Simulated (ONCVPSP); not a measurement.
# PBEsol ONCV dataset for Sr (Z = 38), scalar-relativistic all-electron reference.

ONCVPSP 4.0.1 was run on this input:

```
# ATOM AND REFERENCE CONFIGURATION
# atsym  z   nc   nv     iexc    psfile
  Sr 38.00    8    2  -116133      upf
#
#   n    l    f
    1    0    2.00
    2    0    2.00
    2    1    6.00
    3    0    2.00
    3    1    6.00
    3    2   10.00
    4    0    2.00
    4    1    6.00
    5    0    1.50
    5    1    0.50
#
# PSEUDOPOTENTIAL AND OPTIMIZATION
# lmax
    3
#
#   l,   rc,      ep,       ncon, nbas, qcut
    0    3.90    0.00    5    8    1.50
    1    3.45    0.00    4    7    2.00
    2    3.80    0.25    3    7    2.80
    3    3.55    0.08    5    9    3.30
#
# LOCAL POTENTIAL
# lloc, lpopt,  rc(5),   dvloc0
    4    5    2.80    6.00
#
# VANDERBILT-KLEINMAN-BYLANDER PROJECTORs
# l, nproj, debl
    0    2    1.60
    1    2    4.00
    2    1    3.90
    3    3    1.40
#
# MODEL CORE CHARGE
# icmod, fcfact, rcfact
    3    4.75    1.45
#
# LOG DERIVATIVE ANALYSIS
# epsh1, epsh2, depsh
   -2.00    5.00    0.02
#
# OUTPUT GRID
# rlmax, drl
    6.00    0.01
#
# TEST CONFIGURATIONS
# ncnf
    4
# nvcnf
#   n    l    f
    2
    5    0    2.00
    5    1    0.00
#
    2
    5    0    1.00
    5    1    0.00
#
    2
    5    0    1.50
    5    1    0.00
#
    3
    5    0    1.50
    5    1    0.00
    4    2    0.50
#
```

Command:

```bash
oncvpsp.x < Sr.dat > Sr.out
```

Output (shortened: citation, most of the input echo, consistency checks and plot data are left out):

```
ONCVPSP  (Optimized Norm-Conservinng Vanderbilt PSeudopotential)
scalar-relativistic version 4.0.1

#   n    l    f        energy (Ha)
    1    0    2.00    -5.8530733E+02
    2    0    2.00    -7.9280388E+01
    2    1    6.00    -7.0464142E+01
    3    0    2.00    -1.2273708E+01
    3    1    6.00    -9.4295292E+00
    3    2   10.00    -4.7299447E+00
    4    0    2.00    -1.5271409E+00
    4    1    6.00    -8.6264284E-01
    5    0    1.50    -1.4244550E-01
    5    1    0.50    -5.7380763E-02

Reference configufation results
  iterations    22
  all-electron total energy (Ha)   -3.17753276D+03

Begin loop to  construct optimized pseudo wave functions
and semi-local pseudopoentials for all angular momenta

   Wellstate for l =  0  n =  8
     eigenvalue =   1.4576
     asymptotic potential =   1.9576
     half-point radius =  7.2605

Calculating optimized projector #   1

 for l=   0

    Fraction of norm inside rc  0.450089
    Optimizing pswf for qcut=   1.50 a_B^-1,  ecut=   1.12 Ha
    Residual kinetic energy error=  3.51D-03 Ha

    Energy error per electron        Cutoff
         Ha          eV             Ha
         0.01000     0.27211        0.68
         0.00100     0.02721        2.28
         0.00010     0.00272        8.21
         0.00001     0.00027       10.29

Calculating optimized projector #   2

 for l=   0

    Fraction of norm inside rc  0.224746
    Optimizing pswf for qcut=   1.50 a_B^-1,  ecut=   1.12 Ha
    Residual kinetic energy error=  2.96D-01 Ha

    Energy error per electron        Cutoff
         Ha          eV             Ha
         0.01000     0.27211        4.39
         0.00100     0.02721       10.45
         0.00010     0.00272       12.76
         0.00001     0.00027       14.19

   Wellstate for l =  1  n =  9
     eigenvalue =   3.9426
     asymptotic potential =   4.4426
     half-point radius =  5.6531

Calculating optimized projector #   1

 for l=   1

    Fraction of norm inside rc  0.110614
    Optimizing pswf for qcut=   2.00 a_B^-1,  ecut=   2.00 Ha
    Residual kinetic energy error=  5.50D-04 Ha

    Energy error per electron        Cutoff
         Ha          eV             Ha
         0.01000     0.27211        0.26
         0.00100     0.02721        0.82
         0.00010     0.00272       10.30
         0.00001     0.00027       12.99

Calculating optimized projector #   2

 for l=   1

    Fraction of norm inside rc  0.174752
    Optimizing pswf for qcut=   2.00 a_B^-1,  ecut=   2.00 Ha
    Residual kinetic energy error=  1.12D+00 Ha

    Energy error per electron        Cutoff
         Ha          eV             Ha
         0.01000     0.27211        9.57
         0.00100     0.02721       15.88
         0.00010     0.00272       18.90
         0.00001     0.00027       23.73

WARNING wellstate: localized bound state found for n= 4 l= 2
WARNING this state with energy -0.06403227
WARNING will be used for the first projector

Calculating optimized projector #   1

 for l=   2

    Fraction of norm inside rc  0.675542
    Optimizing pswf for qcut=   2.80 a_B^-1,  ecut=   3.91 Ha
    Residual kinetic energy error=  6.06D-04 Ha

    Energy error per electron        Cutoff
         Ha          eV             Ha
         0.01000     0.27211        2.81
         0.00100     0.02721        3.95
         0.00010     0.00272       11.98
         0.00001     0.00027       23.13

   Wellstate for l =  3  n =  4
     eigenvalue =   0.0800
     asymptotic potential =   0.5800
     half-point radius = 21.5811

   Wellstate for l =  3  n =  6
     eigenvalue =   1.4800
     asymptotic potential =   1.9800
     half-point radius =  5.9881

   Wellstate for l =  3  n =  8
     eigenvalue =   2.8800
     asymptotic potential =   3.3800
     half-point radius =  6.4039

Calculating optimized projector #   1

 for l=   3

    Fraction of norm inside rc  0.007509
    Optimizing pswf for qcut=   3.31 a_B^-1,  ecut=   5.46 Ha
    Residual kinetic energy error=  2.08D-06 Ha

    Energy error per electron        Cutoff
         Ha          eV             Ha
         0.01000     0.27211        0.33
         0.00100     0.02721        0.88
         0.00010     0.00272        2.57
         0.00001     0.00027        4.42

Calculating optimized projector #   2

 for l=   3

    Fraction of norm inside rc  0.327629
    Optimizing pswf for qcut=   3.31 a_B^-1,  ecut=   5.46 Ha
    Residual kinetic energy error=  4.40D-02 Ha

    Energy error per electron        Cutoff
         Ha          eV             Ha
         0.01000     0.27211        7.63
         0.00100     0.02721       27.77
         0.00010     0.00272       32.55
         0.00001     0.00027       35.20

Calculating optimized projector #   3

 for l=   3

    Fraction of norm inside rc  0.218644
    Optimizing pswf for qcut=   3.31 a_B^-1,  ecut=   5.46 Ha
    Residual kinetic energy error=  2.88D-01 Ha

    Energy error per electron        Cutoff
         Ha          eV             Ha
         0.01000     0.27211        9.26
         0.00100     0.02721       15.57
         0.00010     0.00272       28.37
         0.00001     0.00027       38.59

Construct Vanderbilt / Kleinmman-Bylander projectors

B matrix Hermiticity error, ll=   0
   1   2    2.9300E-05

  Orthonormal projector coefficients  2.1771E+00 -2.1421E+00

B matrix Hermiticity error, ll=   1
   1   2   -3.2873E-05

  Orthonormal projector coefficients -2.1171E+00  1.7519E+00

B matrix Hermiticity error, ll=   3
   1   2   -9.5014E-07
   1   3    3.0413E-06
   2   3   -3.5038E-05

  Orthonormal projector coefficients -6.1110E+00 -3.7367E+00 -7.9100E-01

Model core correction analysis
  based on d2Exc/dn_idn_j

d2excae - all-electron derivatives

   -2.878994D-02   -2.206615D-02
   -2.205114D-02   -2.698348D-02

d2excps - pseudofunction derivatives with no core correction

   -3.289270D-02   -2.305428D-02
   -2.304591D-02   -2.673045D-02

rms 2nd derivative error    2.171559E-03

rmatch, rhocmatch    2.9406    0.0467

Teter function model core charge with specified parameters

d2excps - pseudofunction derivatives with core correction

   -2.483055D-02   -2.024041D-02
   -2.022535D-02   -2.611722D-02

rms 2nd derivative error    2.402811E-03

Pseudoatom total energy   -0.583903

Diagnostic tests using Vanderbilt-Kleinman-Bylander pseudopotentials
  1 or more projectors used as specified by nproj input data

   l    rcore       rmatch      e in        delta e   norm test  slope test

   0   3.9186077   4.0375851  -0.1424455  -0.0000001   1.0000067   1.0000113
   0   3.9186077   4.0375851   1.4575545   0.0000082   1.0000492   1.0000492

   1   3.4560036   3.5609354  -0.0573808   0.0000002   1.0000064   1.0000055
   1   3.4560036   3.5609354   3.9426192   0.0000069   0.9999844   0.9999844

   2   3.8031362   3.9186077  -0.0640323  -0.0000334   0.9999520   0.9993814

   3   3.5609354   3.6690531   0.0800000   0.0000012   1.0000056   1.0000056
   3   3.5609354   3.6690531   1.4800000   0.0000087   1.0000322   1.0000322
   3   3.5609354   3.6690531   2.8800000   0.0000082   1.0001410   1.0001410

 Testing for bound ghosts
   n   l    E NL Schr. Eq   E Basis Diag.   E Cutoff

   1   0       -0.142446       -0.142127     16.99

   2   1       -0.057381       -0.049870     18.34

   3   2       -0.064066       -0.062487     12.71

 Testing for highly-localized positive-energy ghosts
       l    <radius>/rc     E Basis Diag.   E Cutoff

Test configuration 0

   n   l     f        eae           eps        diff
   1   0  2.0000 -585.30732558
   2   0  2.0000  -79.28038849
   2   1  6.0000  -70.46414231
   3   0  2.0000  -12.27370753
   3   1  6.0000   -9.42952916
   3   2 10.0000   -4.72994466
   4   0  2.0000   -1.52714088
   4   1  6.0000   -0.86264284
   5   0  1.5000   -0.14244550   -0.14244564   -1.42D-07
   5   1  0.5000   -0.05738076   -0.05738056    2.03D-07

    Total energies and differences
      AE_ref= -3.17753276D+03  AE_tst= -3.17753276D+03  dif=  0.00D+00
      PS_ref= -5.83902794D-01  PS_tst= -5.83902794D-01  dif= -3.33D-16
      PSP excitation error=  3.33D-16

Test configuration 1

   n   l     f        eae           eps        diff
   1   0  2.0000 -585.28184953
   2   0  2.0000  -79.25489988
   2   1  6.0000  -70.43867983
   3   0  2.0000  -12.24821790
   3   1  6.0000   -9.40405086
   3   2 10.0000   -4.70447635
   4   0  2.0000   -1.50210901
   4   1  6.0000   -0.83813607
   5   0  2.0000   -0.12995384   -0.12941622    5.38D-04

    Total energies and differences
      AE_ref= -3.17753276D+03  AE_tst= -3.17757486D+03  dif= -4.21D-02
      PS_ref= -5.83902794D-01  PS_tst= -6.25854283D-01  dif= -4.20D-02
      PSP excitation error= -1.44D-04

Test configuration 2

   n   l     f        eae           eps        diff
   1   0  2.0000 -585.51877935
   2   0  2.0000  -79.49139398
   2   1  6.0000  -70.67519542
   3   0  2.0000  -12.48427814
   3   1  6.0000   -9.64008238
   3   2 10.0000   -4.94046327
   4   0  2.0000   -1.73548144
   4   1  6.0000   -1.06997547
   5   0  1.0000   -0.30654424   -0.30998997   -3.45D-03

    Total energies and differences
      AE_ref= -3.17753276D+03  AE_tst= -3.17735818D+03  dif=  1.75D-01
      PS_ref= -5.83902794D-01  PS_tst= -4.08388496D-01  dif=  1.76D-01
      PSP excitation error= -9.35D-04

Test configuration 3

   n   l     f        eae           eps        diff
   1   0  2.0000 -585.39407586
   2   0  2.0000  -79.36695841
   2   1  6.0000  -70.55074642
   3   0  2.0000  -12.36010957
   3   1  6.0000   -9.51593133
   3   2 10.0000   -4.81633933
   4   0  2.0000   -1.61296057
   4   1  6.0000   -0.94838925
   5   0  1.5000   -0.21591106   -0.21634597   -4.35D-04

    Total energies and differences
      AE_ref= -3.17753276D+03  AE_tst= -3.17748865D+03  dif=  4.41D-02
      PS_ref= -5.83902794D-01  PS_tst= -5.39730951D-01  dif=  4.42D-02
      PSP excitation error= -6.06D-05

Test configuration 4

   n   l     f        eae           eps        diff
   1   0  2.0000 -585.26175129
   2   0  2.0000  -79.23234211
   2   1  6.0000  -70.41632466
   3   0  2.0000  -12.22594029
   3   1  6.0000   -9.38174920
   3   2 10.0000   -4.68197074
   4   0  2.0000   -1.48021774
   4   1  6.0000   -0.81803402
   5   0  1.5000   -0.12412353   -0.12360720    5.16D-04
   4   2  0.5000   -0.03807751   -0.03992255   -1.85D-03

    Total energies and differences
      AE_ref= -3.17753276D+03  AE_tst= -3.17753263D+03  dif=  1.28D-04
      PS_ref= -5.83902794D-01  PS_tst= -5.84451772D-01  dif= -5.49D-04
      PSP excitation error=  6.77D-04
```

The run took about 4.8 s on one core of a shared server CPU.
